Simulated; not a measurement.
Db4+, 101 electrons, occupied as [Rn] 5f14 6d1. Calculated with a radial shooting solver on a logarithmic mesh with Libxc functionals: Dirac Kohn-Sham, PBE, spin-unpolarised, spherical densities, finite nucleus; open shells fill j = l - 1/2 first; Fermi nuclear charge, rms radius 5.96 fm (estimated from 0.836 A^(1/3) + 0.57 fm).

Unscreened Slater integrals over Kohn-Sham orbitals (eV). Large and small components are both included. Empty in this configuration: 6d5/2.

integral          value
F0(6d3/2,6d3/2)  12.832
F2(6d3/2,6d3/2)  6.9445
F0(6d3/2,5f7/2)  15.753
F2(6d3/2,5f7/2)  5.0938
G3(6d3/2,5f7/2)  1.9372
G5(6d3/2,5f7/2)  1.5004
F0(6d3/2,5f5/2)  15.811
F2(6d3/2,5f5/2)  4.9703
G1(6d3/2,5f5/2)  2.1981
G3(6d3/2,5f5/2)  1.8058
F0(6d3/2,6p3/2)  14.370
F2(6d3/2,6p3/2)  7.3615
G1(6d3/2,6p3/2)  8.7562
G3(6d3/2,6p3/2)  5.4999
F0(6d3/2,6d5/2)  12.529
F2(6d3/2,6d5/2)  6.7730
G2(6d3/2,6d5/2)  6.7499
G4(6d3/2,6d5/2)  4.5457
F0(5f7/2,5f7/2)  27.224
F2(5f7/2,5f7/2)  13.648
F4(5f7/2,5f7/2)  8.9829
F6(5f7/2,5f7/2)  6.6264
F0(5f7/2,5f5/2)  27.588
F2(5f7/2,5f5/2)  13.831
F4(5f7/2,5f5/2)  9.1078
G2(5f7/2,5f5/2)  13.800
G4(5f7/2,5f5/2)  9.0911
G6(5f7/2,5f5/2)  6.7090
F0(5f7/2,6p3/2)  19.676
F2(5f7/2,6p3/2)  8.0281
G2(5f7/2,6p3/2)  4.3620
G4(5f7/2,6p3/2)  3.3563
F0(5f7/2,6d5/2)  15.120
F2(5f7/2,6d5/2)  4.6495
F4(5f7/2,6d5/2)  2.3675
G1(5f7/2,6d5/2)  1.9954
G3(5f7/2,6d5/2)  1.6550
G5(5f7/2,6d5/2)  1.2935
F0(5f5/2,5f5/2)  27.968
F2(5f5/2,5f5/2)  14.036
F4(5f5/2,5f5/2)  9.2503
F0(5f5/2,6p3/2)  19.792
F2(5f5/2,6p3/2)  7.9068
G2(5f5/2,6p3/2)  4.1060
G4(5f5/2,6p3/2)  3.1896
F0(5f5/2,6d5/2)  15.171
F2(5f5/2,6d5/2)  4.5309
F4(5f5/2,6d5/2)  2.2730
G1(5f5/2,6d5/2)  1.8162
G3(5f5/2,6d5/2)  1.5390
G5(5f5/2,6d5/2)  1.2113
F0(6p3/2,6p3/2)  16.882
F2(6p3/2,6p3/2)  9.2853
F0(6p3/2,6d5/2)  13.911
F2(6p3/2,6d5/2)  6.9482
G1(6p3/2,6d5/2)  7.9289
G3(6p3/2,6d5/2)  4.9946
F0(6d5/2,6d5/2)  12.253
F2(6d5/2,6d5/2)  6.6452
F4(6d5/2,6d5/2)  4.4748

Time and hardware: the run behind this needed 0.22 s of wall time on one thread (processor not recorded).
